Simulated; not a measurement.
Ra I, configuration [Rn] 7s2 (the NIST ground configuration). Method: scalar-relativistic Kohn-Sham, LB94 model potential, spin-unpolarised, spherical densities, finite nucleus; Fermi nuclear charge, rms radius 5.7211 fm; computed with a radial shooting solver on a logarithmic mesh with Libxc functionals.

X-ray form factor f0, the Fourier transform of the density (f0(0) = 88):

sin(theta)/lambda (1/angstrom)  f0 (electrons)
0.05                                    86.292
0.1                                     82.457
0.15                                    78.134
0.2                                     73.830
0.25                                    69.685
0.3                                     65.804
0.4                                     58.946
0.5                                     53.077
0.6                                     47.961
0.8                                     39.662
1                                       33.384
1.25                                    27.276
1.5                                     22.523
2                                       16.566

The run behind this took 6.3 s (wall time) on one thread (processor not recorded).
